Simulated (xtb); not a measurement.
I4Ti (SMILES [I][Ti]([I])([I])[I]), singlet, geometry from GFN2-xTB (such geometries of metal compounds can be far from the true shape); GFN2-xTB run with xtb.

This input is right and runs as meant.

xtb was given this input:
```
$ xtb mol.xyz --gfn 2 --chrg 0 --uhf 0 --json

# file mol.xyz
5

Ti    -0.00000000     0.00000000    -0.00000000
I      2.09524070    -0.59546698    -1.49603154
I      0.78783176     0.44202976     2.48327520
I     -1.17364265     2.16819622    -0.95090116
I     -1.70942982    -2.01475900    -0.03634250
```

It converges to -17.09594 Eh.

Edit:
```diff
-$ xtb mol.xyz --gfn 2 --chrg 0 --uhf 0 --json
+$ xtb mol.xyz --gfn 2 --chrg 0 --uhf 1 --json
```

Predict the outcome of the edited job.

--uhf was given the multiplicity, not the number of unpaired electrons. The program accepts it and gives the same energy as the correct input, -17.09594 Eh, so here the slip does no harm.

Edit:
```diff
 # file mol.xyz
-5
+4
```

What happens when this is run?

The first line of the XYZ file counts one atom too few. The run ends without an error, but with the wrong result: -13.18534 Eh against -17.09594 Eh for the correct input (3.91 Eh). Signs: gap 0.17 eV in place of 1.58 eV; gradient norm 0.003 Eh/bohr in place of 0.000 Eh/bohr.

Edit:
```diff
-I     -1.17364265     2.16819622    -0.95090116
+I    -1.17364265    2.16819622
```

What happens when this is run?

The z coordinate of atom 4 was lost. The program stops before any SCF cycle: `-1- Error: Could not parse coordinates from xyz file`.

Edit:
```diff
-$ xtb mol.xyz --gfn 2 --chrg 0 --uhf 0 --json
+$ xtb mol.xyz --gfn 2 --chrg 0 --uhf 0 --alpb c2 --json
```

What happens when this is run?

The solvent name is misspelt. The program stops before any SCF cycle: `-1- solv_model_loadInternalParam: solvent: 'c2' is not parametrized`.
